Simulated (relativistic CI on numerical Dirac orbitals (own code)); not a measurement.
Cm XXX: sensitivity of the levels to the model

Base calculation: Dirac-Coulomb-Breit CI, orbitals from a KLI potential per configuration, QED by a radiative potential, unscaled Slater integrals.

CI space (outside the closed core [Kr] 4d10): 4f14 5s2 5p5, 4f14 5s 5p6, 4f14 5s2 5p4 5d, 4f14 5s 5p5 5d, 4f14 5s2 5p4 5f, 4f14 5s2 5p4 5g, 4f14 5s 5p5 5f, 4f13 5s2 5p6, 4f14 5p6 5d, 4f14 5s2 5p4 6s, 4f14 5s 5p4 5d2, 4f14 5s 5p5 5g, 4f14 5s2 5p3 5d 5f. Double excitations out of closed p, d and f shells are left out; levels of such configurations are missing from the list, as are those of other unlisted configurations, and high levels can miss mixing partners.

Variants: (1) one mean potential for all configurations. Shifts of the energy above 4f14 5s2 5p5 2P°_3/2, in cm⁻¹, for the lowest level and the first level of each name with at least 55 % of one term (blank where a level changes its place among those of its configuration and J or its character, or is not in the variant):

```tsv
Level	Base	Δ(1)
4f14 5s2 5p5 2P°_3/2	0	0
4f14 5s2 5p5 2P°_1/2	719037	-185
4f14 5s2 5p4 5d 2D_3/2	960577	-814
4f14 5s2 5p4 5d 4F_9/2	1022648	-786
4f14 5s 5p6 2S_1/2	1352789	-381
4f14 5s2 5p4 5d 4D_1/2	1576399	-710
4f14 5s2 5p4 5d 2G_7/2	1631316	-734
4f14 5s2 5p4 5d 2G_9/2	1754129	-718
4f14 5s 5p5 5d 4P°_1/2	2237606	-1147
4f14 5s2 5p4 5f 2G°_9/2	2242503	-1672
4f14 5s2 5p4 5f 4G°_11/2	2254196	-1684
4f14 5s 5p5 5d 2P°_1/2	2380135	-1216
4f14 5s 5p5 5d 4F°_9/2	2387956	-1100
4f14 5s 5p5 5d 2D°_5/2	2415622	-1088
```

At this charge energies of transitions that change n are usually good to better than 1 %, and those within a shell (Δn = 0) to a few per cent.

Ionisation energy from the two ground configurations alone: base 937.107 eV. The NIST ASD value (theoretical) is 950 eV.

LS names give the leading component of a level, which can be under half, so a name can repeat, a term be missing and a line seem to break the LS rules.

Of two timed runs behind this, the shorter needed 0.4 s of wall time and the longer 0.83 s, on one thread of Intel Xeon 6975P-C (Granite Rapids). The hosts were shared with other jobs, which can slow a run.
